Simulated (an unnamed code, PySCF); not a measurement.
Molecule: KOH (charge 0, singlet). 
Geometry from a B3LYP-D3(BJ)/def2-TZVP (unnamed code) optimisation:
```
O
H 1 0.9574
K 1 2.2222 2 180.00
```
Charge 0, spin multiplicity 1.

Quantity: vertical triplet-singlet gap (E(triplet) - E(singlet); each state is the SCF solution reached for its spin), in kcal/mol. Correlated levels leave the core frozen; radicals and triplets are spin-unrestricted; no spin-orbit term is included. Frozen are the shells of the preceding noble gas and the d and f shells that filled before the atom's block. The outer core of K, Ca and their heavier congeners is not correlated, a term that matters for these elements. Non-relativistic. CBS(X,Y): correlation extrapolated as X^-3; Hartree-Fock from the larger set. [CCSD(T)-MP2]/basis is that difference in the basis named.

```json
[
 {"level": "HF/def2-TZVPPD", "program": "unnamed code", "vertical triplet-singlet gap (kcal/mol)": "50.9"},
 {"level": "HF/def2-QZVPPD", "program": "unnamed code", "vertical triplet-singlet gap (kcal/mol)": "51.4"},
 {"level": "SVWN5/def2-TZVPD", "program": "unnamed code", "vertical triplet-singlet gap (kcal/mol)": "97.5"},
 {"level": "PBE/def2-TZVPD", "program": "unnamed code", "vertical triplet-singlet gap (kcal/mol)": "89.1"},
 {"level": "PBE0/def2-TZVPD", "program": "unnamed code", "vertical triplet-singlet gap (kcal/mol)": "[?]"},
 {"level": "M06-2X/def2-TZVPD", "program": "PySCF", "vertical triplet-singlet gap (kcal/mol)": "[?]"},
 {"level": "wB97X-V/def2-TZVPD", "program": "unnamed code", "vertical triplet-singlet gap (kcal/mol)": "91.1"},
 {"level": "B2PLYP/def2-TZVPD", "program": "unnamed code", "vertical triplet-singlet gap (kcal/mol)": "89.7"},
 {"level": "MP2/def2-QZVPPD", "program": "unnamed code", "vertical triplet-singlet gap (kcal/mol)": "100.6"},
 {"level": "MP2/CBS(def2-TZVPPD,def2-QZVPPD)", "program": "unnamed code", "vertical triplet-singlet gap (kcal/mol)": "102.0"},
 {"level": "RI-MP2/CBS(def2-TZVPPD,def2-QZVPPD)", "program": "unnamed code", "vertical triplet-singlet gap (kcal/mol)": "[?]"},
 {"level": "SCS-MP2/def2-SVPD", "program": "unnamed code", "vertical triplet-singlet gap (kcal/mol)": "93.9"},
 {"level": "SCS-MP2/def2-TZVPPD", "program": "unnamed code", "vertical triplet-singlet gap (kcal/mol)": "95.1"},
 {"level": "SCS-MP2/def2-QZVPPD", "program": "unnamed code", "vertical triplet-singlet gap (kcal/mol)": "97.7"},
 {"level": "CCSD/def2-SVPD", "program": "unnamed code", "vertical triplet-singlet gap (kcal/mol)": "[?]"},
 {"level": "CCSD/def2-TZVPPD", "program": "unnamed code", "vertical triplet-singlet gap (kcal/mol)": "[?]"},
 {"level": "CCSD/def2-QZVPPD", "program": "unnamed code", "vertical triplet-singlet gap (kcal/mol)": "90.1"},
 {"level": "CCSD(T)/def2-SVPD", "program": "unnamed code", "vertical triplet-singlet gap (kcal/mol)": "90.4"},
 {"level": "CCSD(T)/def2-TZVPPD", "program": "unnamed code", "vertical triplet-singlet gap (kcal/mol)": "91.0"},
 {"level": "RI-MP2/CBS(def2-TZVPPD,def2-QZVPPD)+[CCSD(T)-MP2]/def2-QZVPPD", "program": "unnamed code", "vertical triplet-singlet gap (kcal/mol)": "94.6"}
]
```

Problem. Fill in the missing entries.

Solution. 
- PBE0/def2-TZVPD, vertical triplet-singlet gap (kcal/mol): 84.1
- M06-2X/def2-TZVPD, vertical triplet-singlet gap (kcal/mol): 90.2
- RI-MP2/CBS(def2-TZVPPD,def2-QZVPPD), vertical triplet-singlet gap (kcal/mol): 101.9
- CCSD/def2-SVPD, vertical triplet-singlet gap (kcal/mol): 88.2
- CCSD/def2-TZVPPD, vertical triplet-singlet gap (kcal/mol): 88.1
